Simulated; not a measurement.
C$_{7}$H$_{7}$O, charge +1, triplet (typed; the unrestricted solution is spin-contaminated), at a GFN2-xTB geometry of the parent state (a state made from the parent by changing its charge; the spin is typed, not shown lowest); the program with HF/STO-3G.

The program was given this input:
Input:
```yaml
crystal:
  periodic: [false, false, false]
  atoms:
    - {symbol: C, position_ang: [-2.77224684, 0.54815189, 0.34780062]}
    - {symbol: O, position_ang: [-1.86818656, -0.24235512, -0.23707578]}
    - {symbol: C, position_ang: [-0.53228098, -0.10977896, -0.09967372]}
    - {symbol: C, position_ang: [0.24022422, -1.05301642, -0.79563678]}
    - {symbol: C, position_ang: [1.61388285, -1.01345005, -0.72752880]}
    - {symbol: C, position_ang: [2.25181864, -0.03948627, 0.03051257]}
    - {symbol: C, position_ang: [1.49393597, 0.89397946, 0.71847684]}
    - {symbol: C, position_ang: [0.11435340, 0.87017912, 0.66228818]}
    - {symbol: H, position_ang: [-3.78808503, 0.29336990, 0.12893316]}
    - {symbol: H, position_ang: [-2.51137599, 1.35835882, 0.99776713]}
    - {symbol: H, position_ang: [-0.27220511, -1.80207362, -1.37916170]}
    - {symbol: H, position_ang: [2.19678892, -1.74483227, -1.26732075]}
    - {symbol: H, position_ang: [3.32908081, -0.00993996, 0.08295061]}
    - {symbol: H, position_ang: [1.98366380, 1.65440734, 1.30918225]}
    - {symbol: H, position_ang: [-0.45049826, 1.61007813, 1.20682233]}
basis:
  gaussian:
    orbitals: STO-3G
hamiltonian:
  xc: hf
total_charge: 1
magnetization: {spin_polarized: true, initial_magnetization: 2}
```

The log (banner, timings and long lists left out):

```
Functional definition: HF
667 factors; integrals over basis functions are off by at most 3.8e-5 eV
mean field evaluation 1: about -9234.0709 eV, gradient 1.6e1 eV
mean field evaluation 2: about -9234.4390 eV, gradient 1.6e1 eV
mean field evaluation 4: about -9236.7534 eV, gradient 2.7e0 eV
mean field evaluation 8: about -9237.0413 eV, gradient 9.9e-1 eV
mean field evaluation 16: about -9235.7408 eV, gradient 2.9e0 eV
mean field evaluation 32: about -9236.0568 eV, gradient 1.5e0 eV
mean field -9237.19326225 eV, -339.4605911931 hartree, gradient 3.6e-5 eV, S^2 2.474455; 0 other end points of the search recorded, 0 dependent functions left out
reference -9237.19326225 eV, -339.4605911931 hartree; 29, 27 occupied and 18, 20 virtual orbitals, 667 factors
Total energy: -9237.19326225 eV, -339.4605911931 hartree
```
